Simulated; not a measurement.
Reactions of `[SiH3][GeH3]`.

Isolated molecules relaxed with PBE0-D4/def2-TZVP; ΔE leaves out vibrations. CBS: MP2 limit from def2 TZ/QZ plus the TZ coupled-cluster correction, frozen cores. This one scheme is used for every species. Open shells (•) are unrestricted, without spin–orbit coupling. For Ge outer-core shells are correlated without core-valence functions, which leaves a few kJ/mol of doubt a bond. Scalar relativity is left out up to krypton. Each species was taken in one conformer, which may not be the lowest.

Problem. Order these by ΔE at CCSD(T)/CBS, lowest first. (Best estimate.)
A. `[SiH3][GeH3]` + `CO[SiH2]N` → `CO[SiH2][NH][GeH3]` + SiH₄
B. `[SiH3][GeH3]` → `[GeH3]`• + `[SiH3]`•
C. `[SiH3][GeH3]` → GeH₄ + `[SiH2]`
D. `[SiH3][GeH3]` + `CBCC#CC` → `CC#CC[SiH3]` + `C[BH][GeH3]`
E. `[SiH3][GeH3]` + `O[Si]O[SiH3]` → `[SiH3]O[Si]O[SiH3]` + GeH₄
F. `[SiH3][GeH3]` + `COBO` → `[OH][GeH3]` + `COB[SiH3]`
G. `[SiH3][GeH3]` + `C#C[O][Zn][CH3]` → `C#C[O][GeH2][SiH3]` + `[CH3][ZnH]`

Solution. E (-76.7 kJ/mol), A (+9.7 kJ/mol), D (+35.2 kJ/mol), G (+53.9 kJ/mol), F (+154.8 kJ/mol), C (+253.8 kJ/mol), B (+326.9 kJ/mol).

Largest T1 diagnostic: 0.016, for `C#C[O][Zn][CH3]`.

Wall times of runs on species here: PBE0-D4/def2-TZVP vibrational analysis (16 runs), 0.9 s to 4 min each. They ran on 2 to 4 threads of various AMD EPYC, Arm Neoverse and Intel Xeon processors (where recorded), plus one NVIDIA H100 GPU for one of the runs. Some shared hosts and GPUs; development build.
